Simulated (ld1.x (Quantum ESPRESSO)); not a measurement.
## Building the TM semilocal potential for Ir (Z = 77) (LDA (PZ), scalar-relativistic).

Ir, norm-conserving Troullier–Martins (semilocal form), made with ld1.x (Quantum ESPRESSO) 7.5 (LDA (PZ), scalar-relativistic). Core [Kr] 4d10 4f14, reference 5s2 5p6 5d7 6s2 6p0. Waves: 5s (bound): rc 1.15 bohr; 5p (bound): rc 1.10 bohr; 5d (bound): rc 1.25 bohr. Local part: the d channel. Core correction: none.

Occupied shells without a wave of their own: 6s. They enter only through the test configuration that unscreens the potential.

All-electron outer shells of the reference configuration (LDA (PZ), scalar-relativistic, ld1.x):

| shell | level (eV) | outermost node (bohr) | outermost maximum (bohr) |
| --- | --- | --- | --- |
| 4d | -290.88 | 0.21 | 0.42 |
| 5s | -98.30 | 0.50 | 0.89 |
| 4f | -62.55 | – | 0.39 |
| 5p | -54.92 | 0.54 | 1.01 |
| 5d | -7.36 | 0.59 | 1.31 |
| 6s | -6.59 | 1.17 | 2.38 |
| 6p | -1.35 | 1.39 | 3.43 |

Does the generator finish with these settings?

Yes, a potential is produced.

Estimate the cutoffs (Ry, on a coarse ladder) from which the occupation-weighted sum of valence levels, in a spherical-Bessel basis at the reference potential, stays within 10 and 1 mRy of its value at 400 Ry.

140 Ry and 230 Ry.

Which valence shell sets the plane-wave cutoff?

5s: its level needs 200 Ry to come within 1 mRy, against 140 Ry for 5p.

Tests: 5s2 5p6 5d7 6s1 6p0; 5s2 5p6 5d7 6s0 6p0; 5s2 5p6 5d6 6s0 6p0; 5s1 5p6 5d7 6s2 6p0; 5s2 5p6 5d6 6s2 6p1; 5s2 5p6 5d5 6s0 6p0; 5s2 5p6 5d7 6s1.5 6p0. Which has the largest error in its energy relative to the reference configuration, and how large is it?

5s2 5p6 5d5 6s0 6p0, with -1124 meV (all-electron minus pseudo) on +102.76 eV.

Timing: the calculation behind this took 2.3 s on one thread (processor not recorded).
